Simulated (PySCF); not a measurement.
**Where the electron goes**

Species: BMe2(OMe), C₃H₉BO.
Cartesian coordinates in Å at the PBE0-D3(BJ)/def2-SVP level; atoms count from 1:
```
atom  x, y, z in Å
B1    -0.1149    0.3964   -0.1665
C2     1.4134    0.0017   -0.2972
H3     1.8678   -0.2168    0.6844
H4     2.0111    0.7918   -0.7730
H5     1.5317   -0.9157   -0.9002
C6    -0.6766    1.7553   -0.7277
H7    -0.1904    2.6013   -0.2104
H8    -1.7652    1.8550   -0.6128
H9    -0.4167    1.8729   -1.7935
O10   -1.0158   -0.4235    0.4377
C11   -0.7158   -1.6775    0.9849
H12    0.3442   -1.7777    1.2685
H13   -0.9588   -2.4778    0.2661
H14   -1.3334   -1.8292    1.8830
```

Computed with TDDFT B3LYP/def2-SVPD, vertical, gas phase, core orbitals frozen in the response in PySCF.

Kohn–Sham orbitals with the atoms that hold most of them (Löwdin shares over 4%, at most four atoms; ? is withheld):

| orbital | ε (eV) | atoms |
| --- | --- | --- |
| HOMO-3 | -9.98 | C6 39%, H8 14%, H9 10%, H7 9% |
| HOMO-2 | -9.35 | O10 27%, C6 17%, B1 14%, C11 12% |
| HOMO-1 | -8.56 | ? |
| HOMO | -7.88 | ? |
| LUMO | ? | B1 40%, C11 10%, C2 9%, H3 5% |
| LUMO+1 | 0.38 | B1 37%, O10 19%, C2 13%, C6 12% |
| LUMO+2 | 0.90 | C11 22%, H12 12%, H14 12%, H13 12% |

(1) Which atoms hold the HOMO-1, and with what shares?

(2) Give the leading atoms of the HOMO.

(3) What is the LUMO energy, and the HOMO–LUMO gap?

Results:

(1) O10 (bonded to B and C) 52%; C11 (bonded to O and 3 H) 16%; H13 (bonded to C) 10%; B1 (bonded to 2 C and O) 7%.

(2) O10 (bonded to B and C) 28%; C2 (bonded to B and 3 H) 19%; B1 (bonded to 2 C and O) 18%; C6 (bonded to B and 3 H) 16%. By element: carbon 35% or more, oxygen 28%, boron 18%.

(3) ε(LUMO) = 0.12 eV; the gap is 8.00 eV (0.2940 hartree).

Problem. How does S1 compare with the orbital gap of 8.00 eV?

Solution. S1 is at 6.78 eV (f = 0.0002), 1.22 eV below the gap, made of HOMO→LUMO+1 (96%). Its leading pair isn't HOMO and LUMO; the energies of that pair differ by 8.26 eV. 

Problem. Give energy, strength and leading configuration of S1, S2, S3, S5 and S6, and follow the Löwdin shares of the leading atoms from the occupied to the empty orbital.

Solution. 
- S1 (6.78 eV, f 0.0002), HOMO→LUMO+1 (96%): O10 28% → 19%, C2 19% → 13%, B1 18% → 37%
- S2 (7.11 eV, f 0.021), HOMO→LUMO (96%): O10 28% → at most 6%, C2 19% → 9%, B1 18% → 40%, C11 at most 17% → 10%
- S3 (7.76 eV, f 0.014), HOMO-1→LUMO (98%): O10 52% → at most 6%, C11 16% → 10%, B1 7% → 40%
- S5 (8.23 eV, f 0.187), HOMO-1→LUMO+1 (92%): O10 52% → 19%, C11 16% → at most 13%, B1 7% → 37%
- S6 (8.32 eV, f 0.0066), HOMO-2→LUMO+1 (92%): O10 27% → 19%, C6 17% → 12%, B1 14% → 37%

Löwdin shares depend on the basis, the more so with diffuse functions.

One conformer stands for the species.


Time and hardware: the TDDFT B3LYP/def2-SVPD run behind this (14 atoms in its input) took 19 s of wall time on one thread of Arm Neoverse V2, with a peak memory of 0.84 GiB. The host was shared with other jobs.
